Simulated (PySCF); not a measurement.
C3H3BrF2, SMILES F[C@@H]1[C@H](F)[C@H]1Br. Heavy atoms are numbered as in [F:1][C@@H:2]1[C@H:3]([F:4])[C@H:5]1[Br:6]. Hydrogens are named by the atom that carries them.

Geometry: PBE0-D3(BJ)/def2-SVP. The structure was generated by enumeration; whether it is a known compound was not checked.

Computed with PBE/def2-TZVP run with PySCF.

Atomic charges (e), one atom of each kind:

```tsv
atom	Löwdin	Mulliken	IAO	meta-Löwdin
F1	0.19	-0.16	-0.27	___
C2 (CH)	-0.34	0.06	0.14	0.16
C5 (CH)	-0.44	-0.07	-0.25	___
Br6	0.31	-0.09	0.00	-0.04
H on C2	0.14	0.11	0.16	0.13
H on C5	0.16	0.15	0.19	___
```

Task: Complete the blanks. (An estimate is asked for; the answer gives what the named calculation found.)

Result: 
- F1, meta-Löwdin: -0.26
- C5 (CH), meta-Löwdin: -0.18
- H on C5, meta-Löwdin: 0.16

Computed Mayer and Wiberg (Löwdin basis) orders of the bonds:
```json
[
 {"bond": "F1–C2", "Mayer": "1.11", "Wiberg": "1.75"},
 {"bond": "C2–C3", "Mayer": "0.92", "Wiberg": "1.20"},
 {"bond": "C3–F4", "Mayer": "1.11", "Wiberg": "1.75"},
 {"bond": "C2–C5", "Mayer": "0.95", "Wiberg": "1.24"},
 {"bond": "C3–C5", "Mayer": "0.95", "Wiberg": "1.24"},
 {"bond": "C5–Br6", "Mayer": "1.01", "Wiberg": "1.60"}
]
```
